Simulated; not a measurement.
The numbers below are computed, except where a source is named.
Pm+, 60 electrons, occupied as [Xe] 4f5 6s1 (the NIST ground configuration).

Level of theory: scalar-relativistic Kohn-Sham, r2SCAN, spin-polarised, spherical densities, finite nucleus; open shells are filled with parallel spins first (spin-orbit coupling, left out, can overturn this in heavy ions); meta-GGA in the generalised Kohn-Sham scheme; Fermi nuclear charge, rms radius 4.962 fm (a radial shooting solver on a logarithmic mesh with Libxc functionals).

Energy parts (eV):
part                      energy
total                 -272686.99
kinetic                290832.95
electron-nucleus      -662684.10
Hartree                105402.13
exchange-correlation    -6237.96

Orbitals (lengths in bohr, moments of r in powers of bohr; r(max) is where P^2 peaks):
orbital  occ.  eigenvalue (eV)   r(max)
1s up       1        -45094.25  0.01479
1s down     1        -45094.24  0.01479
2s up       1        -7356.462  0.08376
2s down     1        -7356.483  0.08376
2p up       3        -6566.812  0.06762
2p down     3        -6566.819  0.06762
3s up       1        -1616.604   0.2383
3s down     1        -1614.793   0.2382
3p up       3        -1367.286   0.2336
3p down     3        -1365.470   0.2335
3d up       5        -1025.527   0.1921
3d down     5        -1024.100   0.1920
4s up       1        -331.2082   0.5524
4s down     1        -326.3210   0.5520
4p up       3        -249.0254   0.5764
4p down     3        -244.0527   0.5758
4d up       5        -132.5326   0.6032
4d down     5        -127.4353   0.6024
4f up       5          -9.1965   0.6366
4f down     0          -4.6410   0.6394
5s up       1         -50.0559    1.287
5s down     1         -47.2689    1.304
5p up       3         -30.1010    1.456
5p down     3         -28.0442    1.482
6s up       1          -8.7940    3.525

The highest occupied level is 6s up at -8.794 eV. The electron density at the nucleus is 5.136e+05 e/bohr^3 (large components only). The density falls to 0.001 e/bohr^3 at r = 4.58 bohr.

Timing: the calculation behind this took 0.26 s of wall time on one thread (processor not recorded).
